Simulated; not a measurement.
Input:

Input:
```yaml
crystal:
  periodic: [false, false, false]
  atoms:
    - {symbol: Cd, position_ang: [0.34110285, 0.02362310, 0.39285555]}
    - {symbol: Cl, position_ang: [1.14225306, 0.37527594, -1.98908894]}
    - {symbol: Cl, position_ang: [-2.10536699, -0.44197646, 0.87984973]}
basis:
  gaussian:
    orbitals: def2-TZVPD
hamiltonian:
  xc: {name: HSE06}
total_charge: -1
magnetization: {spin_polarized: true, initial_magnetization: 1}
output: {forces: true}
```

Problem. Predict the final energy.

Solution. -1088.02322 Eh (HSE06/def2-TZVPD). The basis has 132 functions.

The spin state was set by rule; other spins were not relaxed.
